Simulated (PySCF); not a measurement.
Isomers of C5H4ClN, one conformer each; single-point electronic energies without zero-point terms and without any empirical dispersion term.

Level: wB97X-D/pcSseg-2 in PySCF, non-relativistic, each on one gas-phase PBE0-D3(BJ)/def2-TZVP geometry that isn't relaxed in the solvent. The solvent is an IEF-PCM continuum (cavity from Bondi-type radii × 1.2). The model holds no explicit solvent molecules, cavitation or dispersion.

```tsv
isomer	relative energy, gas (kcal/mol)	dipole (D)
`Clc1ccccn1` (2-chloropyridine)	0.0	3.45
`Clc1ccncc1` (4-chloropyridine)	1.8	0.73
`Clc1cccnc1` (3-chloropyridine)	2.6	2.10
```

**Question.** How do the relative energies look in chloroform (ε = 4.711)?

**Answer.** 
| isomer | relative energy, solvent (kcal/mol) | E(solvent) − E(gas) (kcal/mol) | dipole in solvent (D) |
| --- | --- | --- | --- |
| `Clc1ccccn1` (2-chloropyridine) | 0.0 | -3.5 | 4.37 |
| `Clc1ccncc1` (4-chloropyridine) | 2.2 | -3.2 | 1.00 |
| `Clc1cccnc1` (3-chloropyridine) | 2.9 | -3.2 | 2.67 |

The order is unchanged. `Clc1ccccn1` (2-chloropyridine) gains most from the continuum, and it has the largest gas-phase dipole. The gains span 0.3 kcal/mol, the gas-phase energies 2.6 kcal/mol.

Timing: 6 timed runs behind this (wB97X-D/pcSseg-2 NMR shielding; inputs of 11 atoms) needed 51 to 80 s of wall time each (median 56 s), on one thread of various AMD EPYC and Arm Neoverse processors. The hosts were shared, so the times are rough.
